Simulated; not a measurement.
Polarisability of neutral protactinium, [Rn] 5f2 6d1 7s2, at imaginary frequency. All-electron calculation, scalar-relativistic Kohn-Sham, LDA (Slater exchange, VWN5 correlation), spin-unpolarised, spherical densities, finite nucleus; Fermi nuclear charge, rms radius 5.6995 fm. Program: a radial shooting solver on a logarithmic mesh with Libxc functionals. Response by self-consistent Sternheimer equations with the Hartree and adiabatic LDA kernel, the relativistic mass of each level held fixed and spin-orbit coupling left out.

w (hartree)  alpha1(iw) (bohr^3)
0.00266                    156.5
0.0143                     153.8
0.0360                     142.1
0.0697                     119.1
0.118                      88.66
0.186                      59.48
0.280                      37.81
0.413                      23.80
0.605                      15.06
0.892                      9.400
1.35                       5.568
2.12                       3.007
3.59                       1.414
6.94                      0.5148
17.5                      0.1147

Static values: alpha1 = 156.9 bohr^3 (23.25 angstrom^3; uncoupled 1937). C6 = 2654, triple-dipole C9 = 285400 atomic units. One-pole (London) frequency 4 C6 / (3 alpha1^2) = 0.144 hartree, against 0.092 for minus the highest occupied eigenvalue. Recommended static value: 154 bohr^3 (Schwerdtfeger and Nagle, 2023 table).

Beside tabulated values, note that spin-unpolarised runs miss the spin-polarisation part of the exchange energy of open shells.

Timing: the calculation behind this took 1.1 s of wall time on one thread (processor not recorded).
